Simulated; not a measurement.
Bond length: PBE against PBE0 for 16 species with Si–Si bonds (Å; each level at its own relaxed geometries; where no basis is named, def2-TZVP; DFT functionals carry a dispersion term only where D3 is named).

```tsv
species	quantity	PBE
GeH2Si2, [SiH]1=[Ge]=[SiH]1 (C2v), singlet	mean Si–Si bond	2.146
H6O2Si2 (SMILES O[SiH](O)[SiH3]), singlet	mean Si–Si bond	2.355
F3H5Si3 (SMILES F[SiH2][SiH](F)[SiH2]F), singlet	mean Si–Si bond	2.364
F2H2OSi2, F[Si]1(F)O[SiH2]1 (Cs), singlet	mean Si–Si bond	2.191
H8OSi3 (SMILES O[SiH2][SiH2][SiH3]), singlet	mean Si–Si bond	2.355
H6O2Si3 (SMILES O1[SiH2]O[SiH2][SiH2]1), singlet	mean Si–Si bond	2.372
H6O3Si2 (SMILES O[Si](O)(O)[SiH3]), singlet	mean Si–Si bond	2.349
H4OSi3, bonds 4 H–Si, 2 O–Si, 2 Si–Si (C1), singlet	mean Si–Si bond	2.320
Ge2H10Si2 (SMILES [GeH3][SiH2][SiH2][GeH3]), singlet	mean Si–Si bond	2.347
H6O3Si3, O[SiH2][SiH]1O[SiH2]O1 (C1), singlet	mean Si–Si bond	2.369
CH6F2Si2 (SMILES FC[Si@H](F)[SiH3]), singlet	mean Si–Si bond	2.354
H8Si4 (SMILES [SiH2]1[SiH2][SiH2][SiH2]1), singlet	mean Si–Si bond	2.363
[H7Si3]+, singlet	mean Si–Si bond	2.360
neopentasilane (SMILES [SiH3][Si]([SiH3])([SiH3])[SiH3]), singlet	mean Si–Si bond	2.351
Cl2H6Si3 (SMILES [SiH3][Si]([SiH3])(Cl)Cl), singlet	mean Si–Si bond	2.353
isotetrasilane (SMILES [SiH3][SiH]([SiH3])[SiH3]), singlet	mean Si–Si bond	2.350
```

**Question.** In which direction, and by how much, should these PBE values differ from PBE0?

**Answer.** Over these rows PBE lies above PBE0 in 16 and below it in 0. Mean signed difference +0.010 Å (median +0.009), mean absolute 0.010 Å. Range: +0.001 ([H7Si3]+, singlet) to +0.019 (GeH2Si2, [SiH]1=[Ge]=[SiH]1 (C2v), singlet); nearest: [H7Si3]+, singlet.

```tsv
species	quantity	PBE	PBE0	PBE − PBE0
[H7Si3]+, singlet	mean Si–Si bond	2.360	2.359	+0.001
H6O2Si2 (SMILES O[SiH](O)[SiH3]), singlet	mean Si–Si bond	2.355	2.346	+0.009
H8OSi3 (SMILES O[SiH2][SiH2][SiH3]), singlet	mean Si–Si bond	2.355	2.346	+0.009
H6O3Si2 (SMILES O[Si](O)(O)[SiH3]), singlet	mean Si–Si bond	2.349	2.340	+0.009
Ge2H10Si2 (SMILES [GeH3][SiH2][SiH2][GeH3]), singlet	mean Si–Si bond	2.347	2.339	+0.009
CH6F2Si2 (SMILES FC[Si@H](F)[SiH3]), singlet	mean Si–Si bond	2.354	2.345	+0.009
H8Si4 (SMILES [SiH2]1[SiH2][SiH2][SiH2]1), singlet	mean Si–Si bond	2.363	2.353	+0.009
isotetrasilane (SMILES [SiH3][SiH]([SiH3])[SiH3]), singlet	mean Si–Si bond	2.350	2.341	+0.009
F3H5Si3 (SMILES F[SiH2][SiH](F)[SiH2]F), singlet	mean Si–Si bond	2.364	2.354	+0.010
H6O2Si3 (SMILES O1[SiH2]O[SiH2][SiH2]1), singlet	mean Si–Si bond	2.372	2.362	+0.010
neopentasilane (SMILES [SiH3][Si]([SiH3])([SiH3])[SiH3]), singlet	mean Si–Si bond	2.351	2.341	+0.010
H6O3Si3, O[SiH2][SiH]1O[SiH2]O1 (C1), singlet	mean Si–Si bond	2.369	2.358	+0.011
Cl2H6Si3 (SMILES [SiH3][Si]([SiH3])(Cl)Cl), singlet	mean Si–Si bond	2.353	2.343	+0.011
H4OSi3, bonds 4 H–Si, 2 O–Si, 2 Si–Si (C1), singlet	mean Si–Si bond	2.320	2.304	+0.016
F2H2OSi2, F[Si]1(F)O[SiH2]1 (Cs), singlet	mean Si–Si bond	2.191	2.175	+0.017
GeH2Si2, [SiH]1=[Ge]=[SiH]1 (C2v), singlet	mean Si–Si bond	2.146	2.127	+0.019
```

PBE0 is itself an approximate functional, so these are differences between two approximations. How the rows were picked: each rests on the lowest structure that PBE0 found for a species, here main-group singlets alone whose bonds of this kind lie within 0.06 Å of each other, and only if it has the bonds drawn (isomer and cluster sets apart). 32 such values of this class stand on points that pass the checks (modes over 15 cm⁻¹, clear bonding, no singlet with degenerate open orbitals and, where defined, T1 under 0.022 for singlets or 0.03 for open shells and <S²> within 0.1 of the pure value); species with a large T1 in CCSD(T) are not taken. For 32 of them PBE reaches like points (same bonds, angles within 12°, torsions within 30°, angle sums at three-coordinate atoms within 8°) that pass too. These 16, one a species, are a random draw from those not tabulated elsewhere. Differences are taken before rounding.
